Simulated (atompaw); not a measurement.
## Building the PAW (atompaw) potential for holmium (PBE, scalar-relativistic).

holmium, PAW, made with atompaw 4.2.0.5 (PBE, scalar-relativistic). Core [Xe] 4f10, reference 5d1 6s2 6p0. Waves: 6s (bound): rc 3.00 bohr; 6s channel at 1.55 Ry: rc 2.80 bohr; 6p (bound, empty): rc 3.00 bohr; 6p channel at 0.25 Ry: rc 3.00 bohr; 5d (bound): rc 3.00 bohr; 5d channel at 4.8 Ry: rc 3.00 bohr. Local part: troulliermartins scheme with l = 3 at 0.5 Ry, radius 2.20 bohr. Core correction: smooth core density matched at 1.65 bohr. Augmentation charge: besselshape compensation charge, radius 2.15 bohr; PAW radius 3.00 bohr; waves and projectors: modrrkj vanderbiltortho.

All-electron outer shells of the reference configuration (PBE, scalar-relativistic, ld1.x):

```
shell  level (eV)  outermost node (bohr)  outermost maximum (bohr)
   5p      -29.13                   0.66                      1.28
   4f       -9.36                      –                      0.52
   6s       -4.34                   1.52                      3.26
   5d       -2.20                   0.74                      1.91
   6p       -1.33                   1.84                      4.46
```

Q: Does the generator finish with these settings?

A: No. atompaw 4.2.0.5 stopped with "atompaw: The overlap operator has at least one negative eigenvalue!": the overlap operator built from these waves and projectors is not positive definite.

The atompaw run behind this lasted 8.7 s of wall time on one thread (processor not recorded).
